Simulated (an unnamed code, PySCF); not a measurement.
The pair A = CH6AlN (SMILES C[NH][AlH2]) (first 9 atoms), B = NH3 (SMILES N); geometry from B3LYP-D3(BJ)/def2-TZVP. The ammonia lies beyond the methyl group with its hydrogens towards it, not bound to aluminium through its lone pair, so this is not the pair's most stable arrangement.
(charge 0, multiplicity 1):
```xyz
13

C     -0.50061    -0.40745     1.56202
N     -0.35295     0.28770     0.29150
Al     0.81696    -0.00879    -1.00558
H     -0.35640     0.25774     2.41986
H      0.24625    -1.20006     1.63602
H     -1.48545    -0.87618     1.66539
H     -1.03471     1.02621     0.18674
H      0.73649     0.91151    -2.28394
H      1.86112    -1.17196    -0.79044
N     -0.07454     0.15973     5.43829
H      0.43952    -0.55817     4.94066
H     -1.04026     0.10269     5.13597
H      0.28596     1.05602     5.13143
```

Rows in 6-31G* carry no dispersion term and start afresh at each structure (6-31G* with six Cartesian d functions).

The values were computed with the unnamed code (Gaussian basis) for Hartree–Fock, density functionals and correlated methods; PySCF for 6-31G* rows. Values without a source in brackets are computed.

Total energies (hartree), monomers frozen at their geometry in the pair:

| structure | HF/6-31G* | PBE/def2-TZVPPD | B3LYP/6-31G* |
|---|---|---|---|
| AB | -393.9032399 | -395.1962159 | -395.4618891 |
| A in the pair's basis | -337.7191617 | -338.6833037 | -338.9130657 |
| B in the pair's basis | -56.1850038 | -56.5127816 | -56.5493893 |
| A | -337.7190380 | -338.6832722 | -338.9128688 |
| B | -56.1840231 | -56.5126262 | -56.5477788 |

Problem. Work out the interaction energy without and with the counterpoise correction, and the superposition error, for each level.

Solution. 
E(AB) − E(A) − E(B), times 627.509 kcal/mol, with the monomers in their own basis and then in the pair's basis:
- HF/6-31G*: -0.11 uncorrected, 0.58 corrected; the monomers gain 0.69 kcal/mol from borrowed functions
- PBE/def2-TZVPPD: -0.20 uncorrected, -0.08 corrected; the monomers gain 0.12 kcal/mol from borrowed functions
- B3LYP/6-31G*: -0.78 uncorrected, 0.36 corrected; the monomers gain 1.13 kcal/mol from borrowed functions

The unnamed code is a program for electronic structure.
